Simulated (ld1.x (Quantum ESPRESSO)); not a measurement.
## zinc: TM pseudisation with LDA (PZ), scalar-relativistic reference atom.

```json
{"Element": "Zn (Z = 30)", "Generator": "ld1.x (Quantum ESPRESSO) 7.5", "Type": "norm-conserving Troullier–Martins (Kleinman–Bylander form)", "Functional": "LDA (PZ)", "Relativity": "scalar-relativistic", "Frozen core": "[Ar]", "Valence charge": "12", "Reference configuration": "3d10 4s2 4p0", "Partial waves": "4s (bound): rc 1.90 bohr; 3d (bound): rc 0.95 bohr; 4p (bound, empty): rc 2.75 bohr", "Local potential": "the p channel", "Core correction": "Bessel-smoothed model core inside 0.45 bohr"}
```

All-electron outer shells of the reference configuration (LDA (PZ), scalar-relativistic, ld1.x):

```csv
shell,level (eV),outermost node (bohr),outermost maximum (bohr)
3s,-128.62,0.28,0.59
3p,-83.26,0.25,0.59
3d,-10.42,–,0.56
4s,-6.23,0.85,2.09
4p,-1.23,0.92,3.04
```

Q: Estimate the cutoffs (Ry, on a coarse ladder) from which the occupation-weighted sum of valence levels, in a spherical-Bessel basis at the reference potential, stays within 10 and 1 mRy of its value at 400 Ry.

A: 260 Ry and over 300 Ry.

Q: What does a ghost test show?

A: Ghost state, extra bound levels that the all-electron valence spectrum of the same l lacks: s at -293.7 eV. A true bound ghost makes a file unfit for plane-wave use.

Q: Which valence shell sets the plane-wave cutoff?

A: 3d: its level needs 260 Ry to come within 1 mRy, against 30 Ry for 4s.

Its largest configuration-test error is -2615 meV (3d8 4s0 4p0), which is poor. 6 of 9 tests not solved or not reliable.

Timing: the calculation behind this took 1.8 s of wall time on one thread (processor not recorded).
